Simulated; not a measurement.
All-electron atom: Rh II in [Ar] 3d10 4s1.75 4p6 4d8.25 (fractional occupations, a model configuration). Method: scalar-relativistic Kohn-Sham, LDA (Slater exchange, Perdew-Wang correlation), spin-polarised, spherical densities, finite nucleus; open shells are filled with parallel spins first (spin-orbit coupling, left out, can overturn this in heavy ions); Fermi nuclear charge, rms radius 4.4945 fm; computed with a radial shooting solver on a logarithmic mesh with Libxc functionals.

Unscreened Slater integrals over Kohn-Sham orbitals (cm^-1). They are taken over the spin-up orbitals.

| integral | value |
|---|---|
| F0(4d,4d) | 131460 |
| F2(4d,4d) | 64180 |
| F4(4d,4d) | 41481 |
| F0(4d,4p) | 151610 |
| F2(4d,4p) | 72562 |
| G1(4d,4p) | 90286 |
| G3(4d,4p) | 54752 |
| F0(4d,4s) | 156460 |
| G2(4d,4s) | 64991 |
| F0(4p,4p) | 183120 |
| F2(4p,4p) | 95702 |
| F0(4p,4s) | 191640 |
| G1(4p,4s) | 129630 |
| F0(4s,4s) | 201590 |

Derived for the open shells (J is the average intra-shell exchange parameter used in DFT+U). 4d: Racah B = F2/49 - 5 F4/441 = 839.5 cm^-1, C = 35 F4/441 = 3292 cm^-1, C/B = 3.92, F4/F2 = 0.646, J = (F2 + F4)/14 = 7547 cm^-1.

Cost: the calculation behind this needed 0.23 s on one thread (processor not recorded).
